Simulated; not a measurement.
A set of 12 reactions (substitution), with CCSD(T)/CBS values in kJ/mol:

| reaction | ΔE |
| --- | --- |
| `C=C([SiH3])CCl` + H–F → `C=C([SiH3])CF` + HCl | 26.4 |
| `CCC(=O)S` + NH₃ → `CCC(N)=O` + H₂S | -25.6 |
| `[SiH3]O[CH2][AlH][Cl]` + `[SiH3]S` → `[SiH3]OCS[SiH3]` + `[AlH2][Cl]` | 35.6 |
| `CC1C=C1` + HI → `IC1C=C1` + CH₄ | -17.7 |
| `CC(C)[Te]B(O)O` + `NC[SiH2]N` → `CN[SiH2]CN` + `CC[Te]B(O)O` | 51.6 |
| `CC(O)CCO` + `O[SiH3]` → `OCCO[SiH3]` + `CCO` | 62.9 |
| `NCC1CO1` + `BS` → `BSCN` + `C1CO1` | 25.0 |
| `C=C[SiH2]B(O)Cl` + `B[NH][GeH3]` → `B[N]([GeH3])C=C` + `OB([SiH3])Cl` | 28.9 |
| `C=CCCCl` + `[NH2][GaH2]` → `C=C[NH][GaH2]` + `CCCl` | 4.0 |
| `C=C([SiH3])CCl` + H–F → `C=C(F)CCl` + SiH₄ | 71.9 |
| `C=C([SiH3])NC` + `CC(N)O` → `CNC(C)O` + `C=C(N)[SiH3]` | 2.3 |
| `CCC(N)=O` + CH₃OH → `CCC(=O)OC` + NH₃ | -19.0 |

Gas-phase electronic energies from the program, PBE0-D4/def2-TZVP geometries. CBS: MP2 limit from def2 TZ/QZ plus the TZ coupled-cluster correction, frozen cores. This one scheme is used for every species. Functionals use def2-TZVPP. B3LYP here is the variant with VWN-RPA as its local correlation; programs differ in this. Elements past krypton have def2 core potentials. For Ga, Ge, I, Te outer-core shells are correlated without core-valence functions, which leaves a few kJ/mol of doubt a bond. Scalar relativity is left out up to krypton. Each species was taken in one conformer, which may not be the lowest.

Task: Give the mean, mean absolute and largest difference (level minus CCSD(T)/CBS, kJ/mol) for: PBE-D4, PBE0-D4, ωB97M-V, B2PLYP, PBE, r2SCAN, PBE0, B3LYP, MP2/def2-TZVPP, CCSD(T)/def2-TZVPP, HF/def2-QZVPP, MP2/def2-QZVPP, MP2/CBS(def2), CCSD/CBS(def2). (Estimate.)

Result: The calculation gave: 
```tsv
level	mean	mean absolute	largest
PBE-D4	-4.6	6.9	-18.8
PBE0-D4	-3.5	5.3	-13.9
ωB97M-V	-3.0	4.9	-16.8
B2PLYP	-4.8	5.4	-18.4
PBE	-5.8	8.2	-26.8
r2SCAN	-5.3	6.7	-24.7
PBE0	-4.5	6.9	-21.1
B3LYP	-7.9	9.1	-31.3
MP2/def2-TZVPP	1.1	2.5	5.8
CCSD(T)/def2-TZVPP	-1.3	2.9	-7.3
HF/def2-QZVPP	-9.7	13.4	-31.8
MP2/def2-QZVPP	1.9	3.7	10.1
MP2/CBS(def2)	2.4	4.8	13.1
CCSD/CBS(def2)	-0.6	2.2	-5.0
```

The largest T1 diagnostic in the set is 0.015, for `BS` (customary mark 0.02).

CCSD(T)/CBS is a level of theory with its own doubt, and the functionals carry their triple-zeta basis error, so these figures describe this set and don't rank the functionals.

Wall-clock times of runs on species here (2 to 16 atoms): PBE-D4/def2-TZVPP single point (44 runs), 0.2 to 12 s each on 2 to 4 threads, plus one NVIDIA H100 GPU for 4 of the runs; CCSD(T)/def2-QZVPP single point (11 runs), 0.75 to 87 s each on 2 to 4 threads; MP2/def2-QZVPP single point (33 runs), 4.3 to 65 s each on 2 to 4 threads, plus one NVIDIA H100 GPU for 5 of the runs; PBE0-D4/def2-TZVP vibrational analysis (30 runs), 1.2 s to 6.2 min each on 2 to 4 threads, plus one NVIDIA H100 GPU for 2 of the runs. They ran on various AMD EPYC, Arm Neoverse and Intel Xeon processors (where recorded). Some hosts and some GPUs were shared with other jobs. The program was a development build.
